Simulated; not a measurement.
Values are calculated unless marked as measured or tabulated.
Ionisation ladder of neptunium, from Np to Np9+. Each ion is in the ground configuration listed by NIST, and IE = E(next ion) - E(this ion). Level of theory: Dirac Kohn-Sham, LDA (Slater exchange, Perdew-Wang correlation), spin-unpolarised, spherical densities, point nucleus; open shells are shared between the two j in proportion to 2j + 1 (a radial shooting solver on a logarithmic mesh with Libxc functionals).

species	configuration	E (hartree)	IE, Delta-SCF (eV)	-e(HOMO) (eV)	HOMO	<r> HOMO (bohr)	IE, NIST (eV)	kind	error (eV)
Np	[Rn] 5f4 6d1 7s2	-28864.9842	7.047	2.228	6d5/2	3.33	6.266	exp.	+0.781
Np+	[Rn] 5f4 6d1 7s1	-28864.7252	10.501	7.886	6d5/2	2.98	11.5	semi-emp.	-0.999
Np2+	[Rn] 5f5	-28864.3393	20.598	14.036	5f7/2	1.49	19.7	semi-emp.	+0.898
Np3+	[Rn] 5f4	-28863.5823	34.158	26.668	5f7/2	1.37	33.8	semi-emp.	+0.358
Np4+	[Rn] 5f3	-28862.3270	49.206	40.986	5f7/2	1.29	48	theory	+1.206
Np5+	[Rn] 5f2	-28860.5187	65.481	56.636	5f7/2	1.23	65	theory	+0.481
Np6+	[Rn] 5f1	-28858.1123	95.864	73.424	5f7/2	1.18	92	theory	+3.864
Np7+	[Hg] 5f1 6p5	-28854.5894	109.91	88.607	5f7/2	1.16	107	theory	+2.9
Np8+	[Hg] 5f1 6p4	-28850.5504	124.30	104.28	5f7/2	1.13	121	theory	+3.3
Np9+	[Hg] 5f1 6p3	-28845.9826	139.01	120.41	5f7/2	1.11	136	theory	+3.0

Reference values: NIST Atomic Spectra Database (exp. = measured, semi-emp. = semi-empirical, theory = theoretical value adopted there). The ionisation energy per charge of the ion left behind rises most, in proportion, at Np2+ ([Rn] 5f5), from 5.251 to 6.866 eV. Against the entries that are not theoretical the mean signed error is +2.4 % and the largest +12.5 %. Spin polarisation and multiplet splitting are left out, so open shells lie too high by an amount that depends on their filling. Sharing an open shell by 2j + 1 raises it above the true ground level by a part of the spin-orbit splitting, which enters the differences from NIST.

Beside tabulated values, note that spin-unpolarised runs miss the spin-polarisation part of the exchange energy of open shells.

Time and hardware: 11 timed runs behind this took 0.26 to 5.6 s of wall time each (median 0.28 s), on one thread (processor not recorded).
